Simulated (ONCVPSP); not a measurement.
# Building the ONCV potential for protactinium (Pa) (PBE, fully relativistic).

```json
{
  "Element": "protactinium",
  "Generator": "ONCVPSP 4.0.1",
  "Type": "optimised norm-conserving Vanderbilt (ONCV)",
  "Functional": "PBE",
  "Relativity": "fully relativistic",
  "Frozen core": "[Xe] 4f14 5d10",
  "Valence charge": "13",
  "Reference configuration": "5f2 6s2 6p6 6d1 7s2",
  "Partial waves": "6s+7s: rc 2.65 bohr, ncon 4, nbas 7, qcut 6 1/bohr, 2 projectors; 6p: rc 2.45 bohr, ncon 4, nbas 7, qcut 6.8 1/bohr, 2 projectors, debl 2.4 Ha; 6d: rc 4.00 bohr, ncon 5, nbas 10, qcut 3.6 1/bohr, 2 projectors, debl 1.2 Ha; 5f: rc 1.80 bohr, ncon 5, nbas 10, qcut 10.1 1/bohr, 2 projectors, debl 2.2 Ha",
  "Local potential": "polynomial inside 1.25 bohr (lpopt 5, dvloc0 0 Ha)",
  "Core correction": "none"
}
```

Open shells are filled in proportion to 2j + 1.

All-electron outer shells of the reference configuration (PBE, scalar-relativistic, ld1.x):

```
shell  level (eV)  outermost node (bohr)  outermost maximum (bohr)
   5d      -93.11                   0.43                      0.82
   6s      -45.67                   0.80                      1.39
   6p      -22.40                   0.91                      1.65
   7s       -4.16                   1.79                      3.54
   6d       -2.37                   1.10                      2.46
   5f       -2.35                   0.45                      1.11
```

Results:

| Quantity | Value |
| --- | --- |
| Cutoffs needed | 39 Ha and 43 Ha (the cutoffs (Ha) at which the residual kinetic energy of the hardest occupied pseudo-wave falls to 1 and 0.1 mHa per electron) |
| Ghost test | ghosts flagged at negative energy: s at -190.8 eV, p3/2 at -27.0 eV; GHOST(+) flagged for p1/2 at 31.8 eV, d5/2 at 62.8 eV, d3/2 at 100.1 eV; a true bound ghost makes a file unfit for plane-wave use |
| Configuration tests | 1 of 4 tests not solved or not reliable |

Generation and tests took about 14 s on one core of a shared server CPU.
